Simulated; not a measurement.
Es4+, 95 electrons, occupied as [Rn] 5f(5/2: 6, 7/2: 2) 7p(1/2: 1, 3/2: 0) (not the ground configuration). All-electron calculation, Dirac Kohn-Sham, PBE, spin-unpolarised, spherical densities, finite nucleus; Fermi nuclear charge, rms radius 5.85 fm (estimated from 0.836 A^(1/3) + 0.57 fm). Program: a radial shooting solver on a logarithmic mesh with Libxc functionals.

Normalised radial functions P(r) = r R(r) (large component), r in bohr:

```
   r/bohr * 6p1/2 (the largest magnitude, 1.02, reaches the edge; | marks zero)
 0.001799                             |*
 0.002095                             |*
 0.002458                             |*
 0.002885                             |*
 0.003358                             |*
 0.003941                             | *
 0.004625                             | *
 0.005384                             | *
 0.006318                             |  *
 0.007414                             |  *
 0.008701                             |  *
  0.01013                             |   *
  0.01189                             |   *
  0.01395                             |    *
  0.01624                             |    *
  0.01906                             |    *
  0.02236                             |    *
  0.02603                             |    *
  0.03055                             |   *
  0.03585                             |  *
  0.04207                             |*
  0.04898                            *|
  0.05748                          *  |
  0.06745                       *     |
  0.07853                      *      |
  0.09215                      *      |
   0.1081                       *     |
   0.1259                           * |
   0.1477                             | *
   0.1734                             |      *
   0.2035                             |         *
   0.2369                             |         *
   0.2779                             |     *
   0.3262                           * |
   0.3797                    *        |
   0.4456               *             |
   0.5229               *             |
   0.6088                    *        |
   0.7144                             |*
   0.8383                             |            *
   0.9838                             |                     *
    1.145                             |                          *
    1.344                             |                          *
    1.577                             |                      *
    1.836                             |                *
    2.155                             |         *
    2.529                             |     *
    2.944                             |  *
    3.454                             |*
    4.054                             *
    4.757                             *
    5.538                             *
    6.499                             *
    7.627                             *
    8.879                             *
    10.42                             *
```

6p1/2: eigenvalue -84.914 eV, 4 radial nodes at r = 0.0460, 0.137, 0.316, 0.700 bohr, <r> = 1.35 bohr, 90 % of the charge inside 1.92 bohr.

Cost: the calculation behind this took 0.22 s (wall time) on one thread (processor not recorded).
